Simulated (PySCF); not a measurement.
Ranking problems on computed properties.

Species are written as SMILES; each is one conformer at its optimised geometry, gas phase, non-relativistic unless stated; the electronic structure was computed with PySCF and density fitting.

The conformers computed, where there is a choice (atom-mapped SMILES and torsion angles):
- `[F:1][C@@H:2]1[CH2:3][O:4][C@@H:5]1[O:6][C:7]([F:8])([F:9])[F:10]`: O4–C5–O6–C7 79°, C5–O6–C7–F8 -64°
- `[O:1]=[C:2]([OH:3])[CH2:4][S:5][SiH3:6]`: O1–C2–C4–S5 -40°, C2–C4–S5–Si6 49°, H–O3–C2–O1 1°
- `[SiH3:1][CH2:2][c:3]1[cH:4][n:5][s:6][cH:7]1`: Si1–C2–C3–C4 84°
- `[CH3:1][SiH2:2][SiH2:3][C:4]([F:5])([F:6])[F:7]`: C1–Si2–Si3–C4 -59°, Si2–Si3–C4–F5 -179°
- `[CH2:1]=[CH:2][c:3]1[cH:4][cH:5][p:6][cH:7][cH:8]1`: C1–C2–C3–C4 0°
- `[F:1][CH:2]([F:3])[O:4][C@@H:5]1[O:6][C@@H:7]1[CH:8]([F:9])[F:10]`: F1–C2–O4–C5 -72°, C2–O4–C5–O6 -75°, O6–C7–C8–F9 -150°
- `[O:1]=[S:2](=[O:3])([OH:4])[c:5]1[cH:6][cH:7][o:8][cH:9]1`: O1–S2–C5–C6 -159°, H–O4–S2–O1 132°

The conformers of `F[SiH2]N1CCCC1` aren't listed.

Question: Rank by HOMO energy, lowest first (PBE0/def2-SVPD at GFN2-xTB geometries).
A. `C#CP1C=CCC=C1`
B. `O=C(O)CS[SiH3]`
C. `F[C@@H]1CO[C@@H]1OC(F)(F)F`
D. `C([SiH3])c1csnc1`
E. `F[SiH2]N1CCCC1`

Answer: C (-8.87 eV), D (-7.13 eV), B (-6.93 eV), A (-6.57 eV), E (-6.34 eV).

Question: Rank by electronic spatial extent ⟨r²⟩ about the centre of nuclear charge, lowest first (PBE0/def2-SVPD at GFN2-xTB geometries).
A. `F[C@@H]1CO[C@@H]1OC(F)(F)F`
B. `C[SiH2][SiH2]C(F)(F)F`
C. `C=CC1=CC=PC=C1`
D. `n1scc(C[SiH3])c1`
E. `C#CP1C=CCC=C1`
F. `O=C(O)CS[SiH3]`

Answer: F (939 bohr²), E (1099 bohr²), C (1209 bohr²), D (1285 bohr²), B (1305 bohr²), A (1412 bohr²).

Question: Rank by lowest singlet excitation, lowest first (TDDFT PBE0/def2-SVPD at GFN2-xTB geometries).
A. `C(=O)(O)CS[SiH3]`
B. `F[SiH2]N1CCCC1`
C. `F[C@@H]1CO[C@@H]1OC(F)(F)F`
D. `C[SiH2][SiH2]C(F)(F)F`
E. `C=CC1=CC=PC=C1`
F. `[SiH3]Cc1cnsc1`

Answer: E (4.36 eV), A (4.82 eV), B (5.25 eV), F (5.39 eV), D (7.17 eV), C (7.91 eV).

Question: Rank by smallest rotational constant, highest first (GFN2-xTB).
A. `O=C(O)CS[SiH3]`
B. `C#CP1C=CCC=C1`
C. `FC(F)(F)C#CC(F)(F)F`
D. `F[C@@H]1CO[C@@H]1OC(F)(F)F`
E. `o1cc(S(O)(=O)=O)cc1`
F. `FC(F)O[C@@H]1O[C@@H]1C(F)F`

Answer: A (1.233 GHz), B (1.123 GHz), E (0.932 GHz), D (0.774 GHz), F (0.597 GHz), C (0.537 GHz).

Question: Rank by lowest triplet excitation (Tamm–Dancoff), highest first (TDA PBE0/def2-SVPD at GFN2-xTB geometries).
A. `F[SiH2]N1CCCC1`
B. `C=Cc1ccpcc1`
C. `C[SiH2][SiH2]C(F)(F)F`
D. `F[C@@H]1CO[C@@H]1OC(F)(F)F`
E. `C#CP1C=CCC=C1`
F. `OC(CS[SiH3])=O`
G. `[SiH3]CC1=CSN=C1`

Answer: D (7.43 eV), C (6.11 eV), A (5.06 eV), F (4.51 eV), E (4.07 eV), G (3.93 eV), B (2.60 eV).

Question: Give the two extremes of that set in kJ/mol.

Answer: `C=Cc1ccpcc1`: 251 kJ/mol; `F[C@@H]1CO[C@@H]1OC(F)(F)F`: 717 kJ/mol.

Question: Rank by dipole moment, lowest first (PBE0/def2-SVPD at GFN2-xTB geometries).
A. `C=Cc1ccpcc1`
B. `C[SiH2][SiH2]C(F)(F)F`
C. `C(F)(F)(F)O[C@@H]1[C@@H](CO1)F`
D. `O=C(O)CS[SiH3]`
E. `C#CP1C=CCC=C1`

Answer: E (1.52 D), A (1.69 D), D (2.65 D), B (2.85 D), C (3.54 D).

Run times: 10 timed runs behind this (inputs of 10 to 17 atoms) took 30 s to 2.1 min of wall time each (median 66 s), on one thread of various Arm Neoverse processors (where recorded). Some hosts were shared with other jobs, which can slow a run.
